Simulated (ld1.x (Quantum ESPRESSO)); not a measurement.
# La: RRKJ pseudisation with LDA (PZ), non-relativistic reference atom.

ld1.x (Quantum ESPRESSO) 7.5 input, shortened:

```
&input
   title='La', zed=57., rel=0, dft='PZ', iswitch=3,
   config='[Xe] 4f0 5d1 6s1 6p0'
 /
 &inputp
   pseudotype=2, tm=.false., rho0=0.001, lloc=-1, rcloc=1.45,
   nlcc=.false.
 /
4
5S  1  0   2.00   0.00  1.75  1.75  0.0
5P  2  1   6.00   0.00  2.90  2.90  0.0
5D  3  2   1.00   0.00  3.95  3.95  0.0
4F  4  3   0.00   0.00  1.15  1.15  0.0
 &test
   configts(1)='4f0 5s2 5p6 5d1 6s1 6p0'
 /
```

Occupied shells without a wave of their own: 6s. They enter only through the test configuration that unscreens the potential.

All-electron outer shells of the reference configuration (LDA (PZ), non-relativistic, ld1.x):

```json
{"shell": "4p", "level (eV)": "-200.81", "outermost node (bohr)": "0.35", "outermost maximum (bohr)": "0.65"}
{"shell": "4d", "level (eV)": "-113.47", "outermost node (bohr)": "0.32", "outermost maximum (bohr)": "0.67"}
{"shell": "5s", "level (eV)": "-41.77", "outermost node (bohr)": "0.81", "outermost maximum (bohr)": "1.47"}
{"shell": "5p", "level (eV)": "-28.14", "outermost node (bohr)": "0.84", "outermost maximum (bohr)": "1.60"}
{"shell": "4f", "level (eV)": "-13.84", "outermost node (bohr)": "–", "outermost maximum (bohr)": "0.72"}
{"shell": "5d", "level (eV)": "-9.25", "outermost node (bohr)": "0.94", "outermost maximum (bohr)": "2.13"}
{"shell": "6s", "level (eV)": "-8.21", "outermost node (bohr)": "1.93", "outermost maximum (bohr)": "3.74"}
{"shell": "6p", "level (eV)": "-5.57", "outermost node (bohr)": "2.19", "outermost maximum (bohr)": "4.46"}
```

Problem. Does the generator finish with these settings?

Solution. No. ld1.x (Quantum ESPRESSO) 7.5 stopped with "run_pseudo: Errors in PS-KS equation": the pseudo-atom solver did not find the valence states with the expected number of nodes, which is the usual sign of a ghost state. Before that it printed "Warning: n=2, l=0 expected 1 nodes, found 2".

Cost: the calculation behind this lasted 1.2 s of wall time on one thread (processor not recorded).
